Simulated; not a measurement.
Results of a calculation; reference values are marked as such.
All-electron atom: In+ in [Kr] 4d10 5s2. Code: a radial shooting solver on a logarithmic mesh with Libxc functionals. Model: scalar-relativistic Kohn-Sham, RPBE, spin-polarised, spherical densities, finite nucleus; Fermi nuclear charge, rms radius 4.6156 fm.

X-ray form factor f0, the Fourier transform of the density (f0(0) = 48):

sin(theta)/lambda (1/angstrom),f0 (electrons)
0.05,47.272
0.1,45.318
0.15,42.644
0.2,39.711
0.25,36.800
0.3,34.047
0.4,29.233
0.5,25.436
0.6,22.568
0.8,18.726
1,16.024
1.25,13.076
1.5,10.500
2,7.098

Cost: the run behind this took 0.28 s on one thread (processor not recorded).
